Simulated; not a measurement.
`FC[Se][SiH3]`, relaxed with RKS PBE-D4/def2-SVP from a rough embedded geometry. The force threshold is 0.03 eV/Å; the program also tests the step.

Charge 0, multiplicity 1.

Start:

```xyz
9

F     1.161    1.340   -0.811
C     1.491    0.149   -0.346
Se    0.162   -1.122   -0.971
Si   -1.421   -0.276    0.310
H     1.533    0.155    0.746
H     2.505   -0.125   -0.736
H    -2.702   -1.008    0.133
H    -1.046   -0.282    1.727
H    -1.682    1.170   -0.052
```

By how much does the energy fall, and how many steps does the optimiser take? (Best estimate.)

The program gave: 23.81 kJ/mol, in 11 steps, 2 of them rejected.

Which bonds change most? (Estimate.)

The program gave: Se3–Si4 from 2.205 to 2.302 Å; F1–C2 from 1.320 to 1.373 Å; C2–Se3 from 1.942 to 1.983 Å; Si4–H8 from 1.466 to 1.505 Å.

Give the relaxed structure. (Estimate.)

Computed: 
```xyz
9

F     1.259    1.445   -0.496
C     1.566    0.118   -0.326
Se    0.152   -1.079   -1.031
Si   -1.516   -0.187    0.281
H     1.706   -0.093    0.755
H     2.485   -0.141   -0.894
H    -2.638   -1.186    0.262
H    -0.995   -0.009    1.681
H    -2.018    1.132   -0.233
```
